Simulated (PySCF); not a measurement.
# First hyperpolarisability: SMILES O=Cc1ccc(C(=O)O)cc1, C8H6O3

Geometry (Å), atoms numbered from 1 in this order:
```xyz
17

O    -3.721    0.750    1.028
C    -3.132    0.049    0.246
C    -1.657    0.004    0.109
C    -1.065   -0.844   -0.833
C     0.318   -0.882   -0.960
C     1.113   -0.072   -0.143
C     2.589   -0.148   -0.322
O     3.140   -0.849   -1.132
O     3.259    0.650    0.519
C     0.523    0.778    0.803
C    -0.858    0.814    0.926
H    -3.684   -0.635   -0.449
H    -1.696   -1.473   -1.466
H     0.811   -1.531   -1.686
H     4.200    0.529    0.321
H     1.158    1.403    1.433
H    -1.352    1.465    1.651
```

Method: quadratic response CAM-B3LYP/aug-cc-pVDZ first hyperpolarisability, Taylor convention, gas phase in PySCF. Geometry: PBE0-D3(BJ)/def2-SVP.

Give β for the processes computed.

In au, Taylor convention; the vector part is βᵢ = ⅓ Σⱼ (βᵢⱼⱼ + βⱼᵢⱼ + βⱼⱼᵢ); β∥ is 3/5 of the vector part along the dipole, the dipole points from − to +:
| process | λ (nm) | β vector norm | β∥ | β HRS | depolarisation ratio |
| --- | --- | --- | --- | --- | --- |
| static β(0;0,0) | ∞ | 105.9 | 35.4 | 45.1 | 4.56 |
| second harmonic β(−2ω;ω,ω) | 1907 | 113.8 | 40.7 | 48.0 | 4.69 |
| Pockels β(−ω;ω,0) | 1907 | 108.4 | 37.0 | – | – |
| second harmonic β(−2ω;ω,ω) | 1064 | 137.7 | 56.8 | 56.7 | 5.06 |
| Pockels β(−ω;ω,0) | 1064 | 114.5 | 41.1 | – | – |

Which lowest excitations, dipole and polarisabilities go with it?

S1 3.73 eV (f = 0.000); S2 4.70 eV (f = 0.035); S3 5.00 eV (f = 0.001); dipole 1.45 D; isotropic α 107.1 au static, 107.6 au at 1907 nm, 108.8 au at 1064 nm, 109.2 au at 953.5 nm, 114.7 au at 532 nm.

Time and hardware: the PySCF run behind this (17 atoms in its input) took 89 s of wall time on one thread of Intel Xeon Platinum 8375C, with a peak memory of 1.4 GiB. The host was shared with other jobs.
